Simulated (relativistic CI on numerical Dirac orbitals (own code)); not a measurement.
## One change at a time: At⁷¹⁺

Base calculation: Dirac-Coulomb-Breit CI, orbitals from a KLI potential per configuration, model QED (radiative potential, 1s self-energy scaled to tabulated hydrogen-like ionisation energies), unscaled Slater integrals.

Configurations in the expansion (outside the closed core [Ne]): 3s²3p², 3s²3p3d, 3s3p³, 3s²3d², 3p⁴, 3s3p²3d, 3p²3d², 3s3p3d², 3p³3d, 3s²3d4s, 3s²3d4p, 3s²3p4s, 3s3p3d4s, 3p³4s, 3s3p3d4p, 3s²3p4p. Levels of other configurations are missing.

Variants: (1) valence Slater integrals scaled by 0.9; (2) QED terms removed; (3) Breit term removed. Shifts of the energy above 3s²3p² ³P0, in eV, for the lowest level and the first level of each name with at least 55 % of one term (blank where a level changes its place among those of its configuration and J or its character, or is not in the variant):

```tsv
Level	Base	Δ(1)	Δ(2)	Δ(3)
3s²3p² ³P0	0.00	0.00	0.00	0.00
3s²3p² ³P1	690.36	+1.56	-0.42	+7.42
3s²3p² ¹D2	701.26	+0.43	-0.42	+8.26
3s²3p3d ³F°2	952.69	+2.57	+1.40	+10.27
3s²3p² ³P2	1400.63	+1.50	-0.75	+14.96
3s²3p² ¹S0	1424.99	-0.70	-0.74	+14.03
3s3p³ ³D°3	1604.48	+3.18	+6.56	+9.88
3s3p³ ³P°0	1616.39	+2.74	+5.82	+8.40
3s²3p3d ³P°0	1698.51	-1.94	+2.03	+14.70
3s²3p3d ³F°4	1813.44	+2.66	+0.60	+21.34
3s3p²3d ⁵D0	1833.72	+6.05	+8.71	+8.58
3s²3p3d ³D°3	1851.38	-1.38	+0.72	+20.86
3s²3p3d ¹P°1	1864.46	-2.46	+0.71	+19.62
3s3p²3d ³G5	2015.80	+3.02	+8.19	+16.34
```

At this charge energies of transitions that change n are usually good to better than 1 %, and those within a shell (Δn = 0) to a few per cent.

Ionisation energy from the two ground configurations alone: base 9326.51 eV; Breit term removed 9344.2 eV. The NIST ASD value (theoretical) is 9330 eV.

LS names give the leading component of a level, which can be under half, so a name can repeat, a term be missing and a line seem to break the LS rules.

Cost: 4 timed runs behind this needed 0.62 to 1.1 s of wall time each, on one thread (processor not recorded).
